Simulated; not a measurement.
The numbers below are computed, except where a source is named.
Correlation energies from several functionals, in hartree. Species: Cd+ [Kr] 4d10 5s1; Li2+ 1s1; Tc14+ [Ar] 3d10 4s1. Code: a radial shooting solver on a logarithmic mesh with Libxc functionals. Model: non-relativistic Kohn-Sham, LDA (Slater exchange, Perdew-Wang correlation), spin-polarised, spherical densities, point nucleus. Every spin shell is full or empty, so the densities are truly spherical. Functionals are evaluated on that one density, not self-consistently.

functional      Cd+        Li2+    Tc14+
PW92        -4.5067   -0.034012  -3.0953
VWN5        -4.5268   -0.033947  -3.1089
Wigner      -2.5032           0  -1.5647
PBE         -2.5083  -0.0061751  -1.5615
PBEsol      -2.8391  -0.0085738  -1.7882
P86         -2.8390   0.0043872  -1.8180
AM05        -4.1967   -0.029701  -2.8702
TPSS        -2.5089           0  -1.5630
revTPSS     -2.5387           0  -1.5780
B95         -3.0494           0  -2.0064

Run times: 3 timed runs behind this took 0.09 to 0.32 s of wall time each, on one thread (processor not recorded).
